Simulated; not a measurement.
Si(OMe)2H2 (C2H8O2Si) was relaxed with PBE0-D4 (def2-SVP) in these states: charge +1 doublet, neutral singlet. The geometries follow in no particular order.

A:

Cartesian coordinates in Å:
```
Si -0.643 -0.559 -0.829
O 0.978 -0.248 -0.980
C 1.976 -0.835 -0.190
H 1.865 -1.934 -0.128
H 1.971 -0.436 0.840
H 2.958 -0.618 -0.637
O -1.271 -0.006 0.602
C -1.388 1.347 0.948
H -1.851 1.945 0.141
H -0.406 1.796 1.181
H -2.024 1.433 1.842
H -0.894 -2.026 -0.810
H -1.272 0.143 -1.980
```

B:

```xyz
13

Si    1.275   -0.234    0.179
O     0.196    0.928    0.785
C    -0.668    0.888    1.879
H    -0.448    0.067    2.577
H    -1.713    0.850    1.520
H    -0.567    1.868    2.391
O     0.062   -0.975   -0.749
C    -0.410   -0.690   -2.030
H     0.259   -0.032   -2.603
H    -1.432   -0.273   -1.960
H    -0.525   -1.667   -2.544
H     1.701   -1.204    1.202
H     2.269    0.475   -0.646
```

Q: Judge from the bond lengths which geometry belongs to which state (an estimate).

A: A is the neutral singlet (Si1–O7 1.657 Å, Si1–O2 1.658 Å, Si1–H12 1.488 Å); B is the charge +1 doublet (Si1–O7 1.697 Å, Si1–O2 1.697 Å, Si1–H12 1.473 Å).

Time and hardware: of two timed runs behind this (PBE0-D4/def2-SVP relaxation; inputs of 13 atoms), the shorter took 1.8 min of wall time and the longer 4.7 min, on 4 threads of Intel Xeon at 2.5 GHz. The hosts were shared with other jobs. The program was a development build.
